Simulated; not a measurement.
All-electron atom: Ra+ in [Rn] 7s0.5 7p0.5 (fractional occupations, a model configuration). Calculated with a radial shooting solver on a logarithmic mesh with Libxc functionals: Dirac Kohn-Sham, BP86, spin-unpolarised, spherical densities, finite nucleus; open shells fill j = l - 1/2 first; Fermi nuclear charge, rms radius 5.7211 fm.

Normalised radial functions P(r) = r R(r) (large component), r in bohr:

```
   r/bohr * 7p3/2 (the largest magnitude, 0.481, reaches the edge; | marks zero)
 0.001521                             *
 0.002129                             *
 0.002955                             *
 0.004102                             *
 0.005694                             *
 0.007905                             |*
  0.01097                             |*
  0.01523                             | *
  0.02132                             | *
  0.02959                             |  *
  0.04108                             | *
  0.05702                             |*
  0.07916                           * |
   0.1099                         *   |
   0.1525                          *  |
   0.2135                             | *
   0.2963                             |    *
   0.4114                             |*
   0.5711                      *      |
   0.7927                       *     |
      1.1                             |   *
    1.528                             |            *
    2.138                             |        *
    2.968                      *      |
    4.119      *                      |
    5.719  *                          |
    7.939            *                |
    11.02                        *    |
     15.3                            *|
```

7p3/2 (empty): eigenvalue -4.895 eV, 5 radial nodes at r = 0.0658, 0.185, 0.430, 0.986, 2.59 bohr, <r> = 5.74 bohr, 90 % of the charge inside 8.16 bohr.

Time and hardware: the calculation behind this took 0.19 s of wall time on one thread (processor not recorded).
